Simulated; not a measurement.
The numbers below are computed, except where a source is named.
Cl III, configuration [He] 2s2 2p5 3s2 3p3 4p1 (not the ground configuration). Code: a radial shooting solver on a logarithmic mesh with Libxc functionals. Model: Dirac Kohn-Sham, PBE, spin-unpolarised, spherical densities, finite nucleus; open shells are shared between the two j in proportion to 2j + 1; Fermi nuclear charge, rms radius 3.3654 fm.

Normalised radial functions P(r) = r R(r) (large component), r in bohr:

| r | 2p3/2 | 3s1/2 | 3p1/2 |
|---|---|---|---|
| 0.005018 | 0.0039 | 0.0678 | 0.0016 |
| 0.005749 | 0.0051 | 0.0766 | 0.0021 |
| 0.006534 | 0.0066 | 0.0858 | 0.0026 |
| 0.007486 | 0.0085 | 0.0965 | 0.0034 |
| 0.008508 | 0.0109 | 0.1076 | 0.0043 |
| 0.009748 | 0.0142 | 0.1205 | 0.0055 |
| 0.01108 | 0.0181 | 0.1336 | 0.0070 |
| 0.01269 | 0.0235 | 0.1485 | 0.0090 |
| 0.01443 | 0.0299 | 0.1634 | 0.0114 |
| 0.01653 | 0.0385 | 0.1800 | 0.0146 |
| 0.01894 | 0.0495 | 0.1971 | 0.0186 |
| 0.02152 | 0.0626 | 0.2132 | 0.0234 |
| 0.02466 | 0.0800 | 0.2299 | 0.0298 |
| 0.02802 | 0.1004 | 0.2446 | 0.0372 |
| 0.03211 | 0.1274 | 0.2583 | 0.0470 |
| 0.03649 | 0.1587 | 0.2684 | 0.0584 |
| 0.04181 | 0.1993 | 0.2748 | 0.0731 |
| 0.04751 | 0.2457 | 0.2756 | 0.0897 |
| 0.05444 | 0.3049 | 0.2690 | 0.1109 |
| 0.06187 | 0.3709 | 0.2544 | 0.1345 |
| 0.07088 | 0.4530 | 0.2281 | 0.1635 |
| 0.08056 | 0.5421 | 0.1918 | 0.1948 |
| 0.0923 | 0.6492 | 0.1399 | 0.2319 |
| 0.1057 | 0.7680 | 0.0739 | 0.2723 |
| 0.1202 | 0.8886 | -0.0005 | 0.3123 |
| 0.1377 | 1.0224 | -0.0905 | 0.3551 |
| 0.1565 | 1.1489 | -0.1819 | 0.3930 |
| 0.1793 | 1.2771 | -0.2803 | 0.4274 |
| 0.2038 | 1.3843 | -0.3669 | 0.4503 |
| 0.2335 | 1.4744 | -0.4429 | 0.4593 |
| 0.2653 | 1.5276 | -0.4893 | 0.4484 |
| 0.304 | 1.5423 | -0.5012 | 0.4111 |
| 0.3455 | 1.5110 | -0.4686 | 0.3478 |
| 0.3958 | 1.4278 | -0.3818 | 0.2483 |
| 0.4535 | 1.2966 | -0.2407 | 0.1162 |
| 0.5154 | 1.1370 | -0.0640 | -0.0341 |
| 0.5905 | 0.9425 | 0.1569 | -0.2132 |
| 0.6712 | 0.7513 | 0.3777 | -0.3890 |
| 0.769 | 0.5564 | 0.6019 | -0.5688 |
| 0.874 | 0.3946 | 0.7806 | -0.7170 |
| 1.001 | 0.2548 | 0.9132 | -0.8358 |
| 1.138 | 0.1561 | 0.9682 | -0.8977 |
| 1.304 | 0.0845 | 0.9471 | -0.9024 |
| 1.482 | 0.0428 | 0.8595 | -0.8498 |
| 1.698 | 0.0184 | 0.7150 | -0.7438 |
| 1.93 | 0.0073 | 0.5559 | -0.6135 |
| 2.211 | 0.0024 | 0.3900 | -0.4642 |
| 2.533 | 0.0006 | 0.2486 | -0.3237 |
| 2.879 | 0.0002 | 0.1478 | -0.2124 |
| 3.298 | 0.0000 | 0.0764 | -0.1241 |
| 3.748 | 0.0000 | 0.0367 | -0.0679 |
| 4.294 | 0.0000 | 0.0146 | -0.0317 |
| 4.881 | 0.0000 | 0.0052 | -0.0135 |
| 5.592 | 0.0000 | 0.0015 | -0.0047 |
| 6.355 | 0.0000 | 0.0004 | -0.0015 |
| 7.281 | 0.0000 | 0.0001 | -0.0003 |
| 8.275 | 0.0000 | 0.0000 | -0.0001 |
| 9.481 | 0.0000 | 0.0000 | 0.0000 |
| 10.78 | 0.0000 | 0.0000 | 0.0000 |
| 12.35 | 0.0000 | 0.0000 | 0.0000 |

2p3/2: eigenvalue -254.39 eV, 0 radial nodes, <r> = 0.394 bohr, 90 % of the charge inside 0.650 bohr. 3s1/2: eigenvalue -55.699 eV, 2 radial nodes at r = 0.120, 0.537 bohr, <r> = 1.34 bohr, 90 % of the charge inside 1.98 bohr. 3p1/2: eigenvalue -41.652 eV, 1 radial node at r = 0.501 bohr, <r> = 1.43 bohr, 90 % of the charge inside 2.17 bohr.

The calculation behind this took 0.09 s of wall time on one thread (processor not recorded).
